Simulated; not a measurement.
Relaxation of PtH4 (multiplicity 3; pre-relaxed with PBE0/def2-TZVP with def2 ECPs). Method: CCSD(T)/def2-TZVP with def2 ECPs, unrestricted, no frozen orbitals.

Input:
```yaml
crystal:
  periodic: [false, false, false]
  atoms:
    - { symbol: Pt, position_ang: [-0.453151, 0.054212, -0.000588] }
    - { symbol: H, position_ang: [1.308709, 0.537259, -0.021169] }
    - { symbol: H, position_ang: [0.910702, 1.277626, -0.045978] }
    - { symbol: H, position_ang: [-1.95736, -0.412242, 0.018455] }
    - { symbol: H, position_ang: [0.1911, -1.456855, 0.049379] }
basis:
  gaussian: { orbitals: def2-TZVP }
correlation:
  method: ccsd_t
scf:
  omitted_lower_state_checks: [cluster_reference, increment]
magnetization:
  spin_polarized: true
  initial_magnetization: 2
relax:
  f_tol: 0.004
  max_steps: 150
  escape_saddle: false
```

Output:

```
[...]
cycle   9  -12.40571678 eV  change    7.7e-5 eV  update   5.7e-4  0.24 s
cycle  10  -12.40540520 eV  change    3.1e-4 eV  update   4.4e-4  0.23 s
cycle  11  -12.40594518 eV  change   -5.4e-4 eV  update   3.5e-4  0.23 s
cycle  12  -12.40572517 eV  change    2.2e-4 eV  update   2.1e-4  0.23 s
cycle  13  -12.40589244 eV  change   -1.7e-4 eV  update   7.7e-5  0.24 s
cycle  14  -12.40574922 eV  change    1.4e-4 eV  update   3.4e-5  0.23 s
cycle  15  -12.40573944 eV  change    9.8e-6 eV  update   1.3e-5  0.23 s
cycle  16  -12.40574856 eV  change   -9.1e-6 eV  update   5.9e-6  0.23 s
cycle  17  -12.40574821 eV  change    3.5e-7 eV  update   2.3e-6  0.23 s
cycle  18  -12.40574868 eV  change   -4.7e-7 eV  update   1.1e-6  0.23 s
cycle  19  -12.40574758 eV  change    1.1e-6 eV  update   5.2e-7  0.24 s
cycle  20  -12.40574720 eV  change    3.8e-7 eV  update   2.3e-7  0.24 s
cycle  21  -12.40574727 eV  change   -6.5e-8 eV  update   1.3e-7  0.23 s
perturbative tasks: 0 of 11200
perturbative tasks: 560 of 11200
perturbative tasks: 1120 of 11200
perturbative tasks: 1680 of 11200
perturbative tasks: 2240 of 11200
perturbative tasks: 2800 of 11200
perturbative tasks: 3360 of 11200
perturbative tasks: 3920 of 11200
perturbative tasks: 4480 of 11200
perturbative tasks: 5040 of 11200
perturbative tasks: 5600 of 11200
perturbative tasks: 6160 of 11200
perturbative tasks: 6720 of 11200
perturbative tasks: 7280 of 11200
perturbative tasks: 7840 of 11200
perturbative tasks: 8400 of 11200
perturbative tasks: 8960 of 11200
perturbative tasks: 9520 of 11200
perturbative tasks: 10080 of 11200
perturbative tasks: 10640 of 11200
perturbative correction -0.35360630 eV, -0.0129947919 hartree
the calculation of the forces begins
relax step   4: F+E_penalty+E_count = -3295.42397897 eV  Δ(F+E_penalty+E_count) = -8.937e-5 eV  max|allowed force component| = 1.795e-2 eV/Å  Δτ_max = 0.0019 Å  (58 SCF iters, accepted)
these checks for a lower state are left out or cut short: starts, cluster_reference, orbital_swaps, neighbouring_geometries, increment
integrals: 0.05 GiB planned
635 factors; integrals over basis functions are off by at most 4.3e-4 eV
mean field: 0.12 GiB planned
mean field evaluation 128: about -3282.6679 eV, gradient 3.3e-6 eV
mean field -3282.66786669 eV, -120.6358190287 hartree, gradient 1.3e-6 eV, S^2 2.014983; 0 other end points of the search recorded, 0 dependent functions left out
reference -3282.66786669 eV, -120.6358190287 hartree; 12, 10 occupied and 52, 54 virtual orbitals, 635 factors
densities: 0.44 GiB planned
second order -12.74288016 eV of doubles, -0.00000000 eV of singles
coupled cluster: 0.32 GiB planned
cycle   1  -11.84346017 eV  change    9.0e-1 eV  update   1.1e-1  0.23 s
cycle   2  -12.31221405 eV  change   -4.7e-1 eV  update   3.4e-2  0.23 s
cycle   3  -12.40804691 eV  change   -9.6e-2 eV  update   2.1e-2  0.23 s
cycle   4  -12.39582435 eV  change    1.2e-2 eV  update   9.6e-3  0.22 s
cycle   5  -12.39715583 eV  change   -1.3e-3 eV  update   6.0e-3  0.23 s
cycle   6  -12.40187540 eV  change   -4.7e-3 eV  update   3.4e-3  0.22 s
cycle   7  -12.40185496 eV  change    2.0e-5 eV  update   1.7e-3  0.22 s
cycle   8  -12.40295990 eV  change   -1.1e-3 eV  update   9.6e-4  0.22 s
cycle   9  -12.40288419 eV  change    7.6e-5 eV  update   5.8e-4  0.22 s
cycle  10  -12.40256958 eV  change    3.1e-4 eV  update   4.4e-4  0.23 s
cycle  11  -12.40311784 eV  change   -5.5e-4 eV  update   3.5e-4  0.23 s
cycle  12  -12.40289526 eV  change    2.2e-4 eV  update   2.2e-4  0.23 s
cycle  13  -12.40306418 eV  change   -1.7e-4 eV  update   7.8e-5  0.23 s
cycle  14  -12.40291973 eV  change    1.4e-4 eV  update   3.4e-5  0.23 s
cycle  15  -12.40290965 eV  change    1.0e-5 eV  update   1.3e-5  0.23 s
cycle  16  -12.40291905 eV  change   -9.4e-6 eV  update   6.1e-6  0.23 s
cycle  17  -12.40291857 eV  change    4.9e-7 eV  update   2.4e-6  0.23 s
cycle  18  -12.40291915 eV  change   -5.8e-7 eV  update   1.2e-6  0.23 s
cycle  19  -12.40291814 eV  change    1.0e-6 eV  update   5.7e-7  0.23 s
cycle  20  -12.40291752 eV  change    6.2e-7 eV  update   2.6e-7  0.23 s
cycle  21  -12.40291767 eV  change   -1.6e-7 eV  update   1.5e-7  0.23 s
perturbative tasks: 0 of 11200
perturbative tasks: 560 of 11200
perturbative tasks: 1120 of 11200
perturbative tasks: 1680 of 11200
perturbative tasks: 2240 of 11200
perturbative tasks: 2800 of 11200
perturbative tasks: 3360 of 11200
perturbative tasks: 3920 of 11200
perturbative tasks: 4480 of 11200
perturbative tasks: 5040 of 11200
perturbative tasks: 5600 of 11200
perturbative tasks: 6160 of 11200
perturbative tasks: 6720 of 11200
perturbative tasks: 7280 of 11200
perturbative tasks: 7840 of 11200
perturbative tasks: 8400 of 11200
perturbative tasks: 8960 of 11200
perturbative tasks: 9520 of 11200
perturbative tasks: 10080 of 11200
perturbative tasks: 10640 of 11200
perturbative correction -0.35323887 eV, -0.0129812891 hartree
the calculation of the forces begins
relax step   5: F+E_penalty+E_count = -3295.42402323 eV  Δ(F+E_penalty+E_count) = -4.426e-5 eV  max|allowed force component| = 1.427e-3 eV/Å  Δτ_max = 0.0023 Å  (58 SCF iters, accepted)
these checks for a lower state are left out or cut short: cluster_reference, increment
integrals: 0.05 GiB planned
635 factors; integrals over basis functions are off by at most 4.3e-4 eV
mean field: 0.12 GiB planned
mean field evaluation 160: about -3282.6582 eV, gradient 1.2e0 eV
mean field evaluation 192: about -3282.2706 eV, gradient 5.5e-1 eV
mean field -3282.66786669 eV, -120.6358190287 hartree, gradient 1.3e-6 eV, S^2 2.014983; 13 other end points of the search recorded, 0 dependent functions left out
reference -3282.66786669 eV, -120.6358190287 hartree; 12, 10 occupied and 52, 54 virtual orbitals, 635 factors
densities: 0.44 GiB planned
second order -12.74288016 eV of doubles, -0.00000000 eV of singles
coupled cluster: 0.32 GiB planned
cycle   1  -11.84346017 eV  change    9.0e-1 eV  update   1.1e-1  0.22 s
cycle   2  -12.31221405 eV  change   -4.7e-1 eV  update   3.4e-2  0.22 s
cycle   3  -12.40804691 eV  change   -9.6e-2 eV  update   2.1e-2  0.22 s
cycle   4  -12.39582435 eV  change    1.2e-2 eV  update   9.6e-3  0.21 s
cycle   5  -12.39715583 eV  change   -1.3e-3 eV  update   6.0e-3  0.21 s
cycle   6  -12.40187540 eV  change   -4.7e-3 eV  update   3.4e-3  0.22 s
cycle   7  -12.40185496 eV  change    2.0e-5 eV  update   1.7e-3  0.21 s
cycle   8  -12.40295992 eV  change   -1.1e-3 eV  update   9.6e-4  0.22 s
cycle   9  -12.40288418 eV  change    7.6e-5 eV  update   5.8e-4  0.22 s
cycle  10  -12.40256958 eV  change    3.1e-4 eV  update   4.4e-4  0.22 s
cycle  11  -12.40311786 eV  change   -5.5e-4 eV  update   3.5e-4  0.21 s
cycle  12  -12.40289524 eV  change    2.2e-4 eV  update   2.2e-4  0.21 s
cycle  13  -12.40306419 eV  change   -1.7e-4 eV  update   7.8e-5  0.21 s
cycle  14  -12.40291972 eV  change    1.4e-4 eV  update   3.4e-5  0.21 s
cycle  15  -12.40290966 eV  change    1.0e-5 eV  update   1.3e-5  0.22 s
cycle  16  -12.40291903 eV  change   -9.4e-6 eV  update   6.1e-6  0.22 s
cycle  17  -12.40291857 eV  change    4.6e-7 eV  update   2.4e-6  0.21 s
cycle  18  -12.40291917 eV  change   -6.0e-7 eV  update   1.2e-6  0.21 s
cycle  19  -12.40291814 eV  change    1.0e-6 eV  update   5.7e-7  0.21 s
cycle  20  -12.40291751 eV  change    6.3e-7 eV  update   2.6e-7  0.22 s
cycle  21  -12.40291767 eV  change   -1.6e-7 eV  update   1.5e-7  0.22 s
perturbative tasks: 0 of 11200
perturbative tasks: 560 of 11200
perturbative tasks: 1120 of 11200
perturbative tasks: 1680 of 11200
perturbative tasks: 2240 of 11200
perturbative tasks: 2800 of 11200
perturbative tasks: 3360 of 11200
perturbative tasks: 3920 of 11200
perturbative tasks: 4480 of 11200
perturbative tasks: 5040 of 11200
perturbative tasks: 5600 of 11200
perturbative tasks: 6160 of 11200
perturbative tasks: 6720 of 11200
perturbative tasks: 7280 of 11200
perturbative tasks: 7840 of 11200
perturbative tasks: 8400 of 11200
perturbative tasks: 8960 of 11200
perturbative tasks: 9520 of 11200
perturbative tasks: 10080 of 11200
perturbative tasks: 10640 of 11200
perturbative correction -0.35323887 eV, -0.0129812890 hartree
the calculation of the forces begins
mean field evaluation 224: about -3282.6667 eV, gradient 2.9e-2 eV
Total energy: -3295.42402323 eV, -121.1045991349 hartree
Atom 0 at    -0.456650     0.059680    -0.001004 Å, force    -0.000750    -0.001166     0.000062 eV/Å
Atom 1 at     1.313007     0.549462    -0.021740 Å, force    -0.001126     0.000891    -0.000025 eV/Å
Atom 2 at     0.921528     1.273291    -0.045642 Å, force     0.000941    -0.001427     0.000037 eV/Å
Atom 3 at    -1.942451    -0.431327     0.019140 Å, force     0.000450     0.000490    -0.000026 eV/Å
Atom 4 at     0.164566    -1.451107     0.049345 Å, force     0.000485     0.001213    -0.000047 eV/Å
Dipole moment:     0.331627     0.248571    -0.009255 e Å
Checks for a lower state left out: cluster_reference, increment
```

Vibrations at the relaxed geometry, end of the output:

```
perturbative tasks: 6720 of 11200
perturbative tasks: 7280 of 11200
perturbative tasks: 7840 of 11200
perturbative tasks: 8400 of 11200
perturbative tasks: 8960 of 11200
perturbative tasks: 9520 of 11200
perturbative tasks: 10080 of 11200
perturbative tasks: 10640 of 11200
perturbative correction -0.35323812 eV, -0.0129812616 hartree
the calculation of the forces begins
Total energy: -3295.42402306 eV, -121.1045991288 hartree
Atom 0 at    -0.456650     0.059680    -0.001004 Å, force    -0.000750    -0.001166     0.000061 eV/Å
Atom 1 at     1.313007     0.549462    -0.021740 Å, force    -0.001126     0.000892    -0.000025 eV/Å
Atom 2 at     0.921528     1.273291    -0.045642 Å, force     0.000941    -0.001428     0.000037 eV/Å
Atom 3 at    -1.942451    -0.431327     0.019140 Å, force     0.000450     0.000490    -0.000026 eV/Å
Atom 4 at     0.164566    -1.451107     0.049345 Å, force     0.000485     0.001213    -0.000047 eV/Å
Dipole moment:     0.331627     0.248571    -0.009255 e Å
Vibrations: 521.78 610.43 619.28 722.33 892.12 1486.22 1885.28 2288.89 3265.96 cm⁻¹, zero-point energy 0.762024 eV
Checks for a lower state left out: cluster_reference, increment
```

Outcome: it keeps the bonding that the shown geometry already has, which is not the intended one, and the centre is four-coordinate with largest angles of 177° and 157°, with a short H···H contact of 0.82 Å; an H2 unit (H2–H3 0.82 Å) sits side-on at Pt1; minimum. Frozen orbitals beyond the core potentials: 0. Spin–orbit coupling is left out, which matters for heavy atoms. At this level the state lies 2.22 eV above the end found at multiplicity 1. <S²> of the reference = 2.01. Bonds are judged by distance (1.2 times the sum of covalent radii, 1.32 for bridging hydrogen, 1.5 where pieces are held stiffly; atoms across a flat four-ring of two O, N, S or halogen bridges, and doubly bridged s-block atoms, are not joined). Atom labels in these lines count from 1, the log counts from 0.
